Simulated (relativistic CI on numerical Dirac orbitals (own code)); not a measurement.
**What each ingredient does to the levels of Ac12+**

Base calculation: Dirac-Coulomb-Breit CI, orbitals from a KLI potential per configuration, QED by a radiative potential, unscaled Slater integrals.

CI space (outside the closed core [Kr] 4d10 4f14): 5s2 5p6 5d9, 5s2 5p6 5d8 5f, 5s2 5p6 5d8 6s, 5s2 5p5 5d10, 5s2 5p6 5d8 6p, 5s2 5p6 5d8 5g, 5s2 5p6 5d7 6s 6p, 5s 5p6 5d10, 5s2 5p6 5d7 5f 6s, 5s2 5p5 5d9 5f, 5s2 5p6 5d8 6d, 5s2 5p6 5d8 7s, 5s2 5p6 5d8 7p, 5s2 5p5 5d9 5g, 5s2 5p6 5d8 6f, 5s2 5p5 5d9 6s, 5s 5p6 5d9 5f, 5s2 5p6 5d7 5g 6p, 5s2 5p6 5d8 8p, 5s2 5p6 5d8 7f, 5s2 5p6 5d8 8f, 5s2 5p5 5d9 6d, 5s2 5p5 5d9 7s, 5s 5p6 5d8 6s 6p, 5s2 5p6 5d7 6s2, 5s2 5p6 5d6 5f 6s2, 5s2 5p6 5d6 6s2 6p, 5s2 5p6 5d6 5g 6s2. Double excitations out of closed p, d and f shells are left out; levels of such configurations are missing from the list, as are those of other unlisted configurations, and high levels can miss mixing partners.

Variants: (1) valence Slater integrals scaled by 0.9; (2) one mean potential for all configurations. Shifts of the energy above 5s2 5p6 5d9 2D_5/2, in cm⁻¹, for the lowest level and the first level of each name with at least 55 % of one term (blank where a level changes its place among those of its configuration and J or its character, or is not in the variant):

| Level | Base | Δ(1) | Δ(2) |
| --- | --- | --- | --- |
| 5s2 5p6 5d9 2D_5/2 | 0 | 0 | 0 |
| 5s2 5p6 5d9 2D_3/2 | 53491 | -203 | -136 |
| 5s2 5p6 5d8 6s 4F_9/2 | 470822 | +417 | -1157 |
| 5s2 5p6 5d8 6s 4P_1/2 | 518016 | -3652 | -1194 |
| 5s2 5p6 5d8 6s 4F_7/2 | 525254 | +8 | -967 |
| 5s2 5p6 5d8 6s 4F_5/2 | 525526 | +191 | -981 |
| 5s2 5p6 5d8 6s 4P_3/2 | 538877 | -1068 | -1020 |
| 5s2 5p6 5d8 6s 2P_3/2 | 548446 | -2037 | -970 |
| 5s2 5p6 5d8 6s 2G_9/2 | 551002 | -2562 | -1029 |
| 5s2 5p6 5d8 6s 2G_7/2 | 552760 | -2642 | -1013 |
| 5s2 5p6 5d8 6s 2P_1/2 | 554199 | -2857 | -968 |
| 5s2 5p6 5d8 6s 2S_1/2 | 630511 | -5559 | -940 |
| 5s2 5p6 5d8 6p 4G°_7/2 | 682272 | +2005 | -258 |
| 5s2 5p6 5d8 6p 4P°_1/2 | 696931 | +904 | -350 |

At this charge transitions that keep the count of f electrons are usually good to a few per cent. Terms inside the open d or f shell come out 10 to 20 % too wide with unscaled integrals. Levels and lines within the n = 5 or 6 shells can be off by up to 10 % or somewhat more, and those that change n by about 2 %, since core polarisation is missing. Levels that differ in their count of f electrons can be misplaced by several ten thousand cm⁻¹, since the correlation energy of f electrons is missing or only estimated; rates across such gaps can be off by orders of magnitude.

Ionisation energy from one configuration of each of the two ions, the ground ones as tabulated or assumed: base 255.109 eV; valence Slater integrals scaled by 0.9 255.254 eV. The NIST ASD value (theoretical) is 255 ± 3 eV.

LS names give the leading component of a level, which can be under half, so a name can repeat, a term be missing and a line seem to break the LS rules.

Timing: 3 timed runs behind this took 6.1 to 9.3 s of wall time each, on one thread of Intel Xeon Platinum 8259CL (Skylake/Cascade Lake). The hosts were shared with other jobs.
